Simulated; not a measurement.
`CCCCCCCCCCCC` with charge -1. The state is a doublet with charge -1. Geometry PBE-D4/def2-SVP, that of the neutral singlet; atoms count from 1.

```xyz
38

C    -2.228    4.583    0.023
C    -1.851    4.433   -1.452
C    -0.350    4.217   -1.707
C     0.268    2.979   -1.039
C    -0.358    1.647   -1.470
C     0.362    0.399   -0.941
C     0.311    0.229    0.583
C     1.028   -1.020    1.113
C     0.399   -2.355    0.696
C     1.097   -3.576    1.302
C     0.477   -4.915    0.890
C     1.176   -6.128    1.505
H    -3.306    4.810    0.145
H    -2.020    3.659    0.601
H    -1.658    5.407    0.504
H    -2.172    5.342   -2.007
H    -2.431    3.597   -1.900
H     0.205    5.120   -1.367
H    -0.181    4.155   -2.805
H     0.207    3.086    0.066
H     1.355    2.956   -1.273
H    -1.423    1.609   -1.150
H    -0.378    1.607   -2.582
H     1.427    0.422   -1.267
H    -0.081   -0.497   -1.426
H    -0.755    0.208    0.911
H     0.756    1.124    1.068
H     1.058   -0.974    2.224
H     2.092   -0.999    0.785
H     0.405   -2.450   -0.412
H    -0.675   -2.361    0.991
H     1.088   -3.493    2.413
H     2.173   -3.566    1.014
H     0.491   -4.996   -0.220
H    -0.600   -4.919    1.174
H     0.704   -7.080    1.188
H     1.144   -6.092    2.614
H     2.245   -6.170    1.209
```

The highest occupied level of the charge -1 doublet lies above zero (up to 3.86 eV). By energy differences it is unbound by 2.77 eV (vertical, against the charge 0 singlet, at PBE0-D4/def2-SVP) and held by the finite basis.

(1) Estimate the Mulliken populations of the heavy atoms from the PBE0/def2-SVP orbitals of the program.

(2) Where does the spin sit?

(3) And the Mayer bond orders between heavy atoms (over 0.3)?

Answers

(1) 
| atom | charge (e) | spin (α − β) |
| --- | --- | --- |
| C1 | 0.07 | -0.11 |
| C2 | -0.02 | -0.04 |
| C3 | 0.01 | -0.03 |
| C4 | -0.01 | -0.04 |
| C5 | 0.03 | -0.04 |
| C6 | -0.05 | 0.00 |
| C7 | -0.01 | -0.02 |
| C8 | -0.04 | 0.00 |
| C9 | -0.08 | 0.01 |
| C10 | 0.00 | -0.04 |
| C11 | -0.02 | -0.04 |
| C12 | 0.05 | -0.09 |
Mulliken values depend strongly on the basis.

(2) Summed by element: C -0.42, H 1.42, of 1 unpaired in all. Largest on single atoms: H14 0.12, C1 -0.11, H13 0.10.

(3) C1–C2 1.09 (1.53 Å); C2–C3 1.08 (1.54 Å); C3–C4 1.09 (1.54 Å); C4–C5 1.06 (1.53 Å); C5–C6 1.08 (1.54 Å); C6–C7 1.06 (1.53 Å); C7–C8 1.07 (1.53 Å); C8–C9 1.07 (1.53 Å); C9–C10 1.05 (1.53 Å); C10–C11 1.06 (1.53 Å); C11–C12 1.09 (1.53 Å).
